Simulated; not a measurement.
`CN([SiH3])[SiH2]O` + H₂Se → `O[SiH2][SeH]` + `CN[SiH3]`  (ligand exchange at the Si–N bond)

Gas-phase electronic energies from the program, PBE0-D4/def2-TZVP geometries. CCSD(T)/CBS is the MP2 limit (def2-TZVPP, def2-QZVPP) plus CCSD(T) − MP2 in def2-TZVPP, frozen cores. Functionals use def2-TZVPP. For Se outer-core shells are correlated without core-valence functions, which leaves a few kJ/mol of doubt a bond. Scalar relativity is left out up to krypton. One conformer a species, not always the lowest.

CCSD(T)/CBS gives +6.5 kJ/mol.

Another level gave +11.7 kJ/mol. Which?
A. ωB97X-V/def2-TZVPP
B. PBE-D4/def2-TZVPP
C. r2SCAN-D4/def2-TZVPP
D. CCSD(T)/def2-TZVPP

D. CCSD(T)/def2-TZVPP 11.7, PBE-D4 -1.8, r2SCAN-D4 2.2, ωB97X-V 6.3 kJ/mol.

Largest T1 diagnostic among the species: 0.011.

In def2-TZVPP, CCSD(T) changes the Hartree–Fock value by +9.3 kJ/mol (the triples alone add +1.1 kJ/mol) and MP2 changes it by +7.3 kJ/mol. The D4 term adds +8.2 kJ/mol with B3LYP and +4.8 kJ/mol with PBE0; it sums over pairs of atoms, weighted by their polarisabilities, and B3LYP, whose exchange is more repulsive, gets the larger term.

B3LYP here is the variant with VWN-RPA as its local correlation; programs differ in this.

CCSD(T)/CBS has its own doubt, a few kJ/mol and more with outer-core shells, so smaller differences from it don't rank the levels.

Wall-clock times of runs on species here (3 to 14 atoms): PBE-D4/def2-TZVPP single point (4 runs), 0.8 to 7 s each on 2 threads, plus one NVIDIA H100 GPU for one of the runs; PBE0-D4/def2-TZVP vibrational analysis (3 runs), 4.5 s to 2.8 min each on 2 threads. They ran on AMD EPYC 7R13 or Arm Neoverse V1 (where recorded). Some hosts and some GPUs were shared with other jobs. The program was a development build.
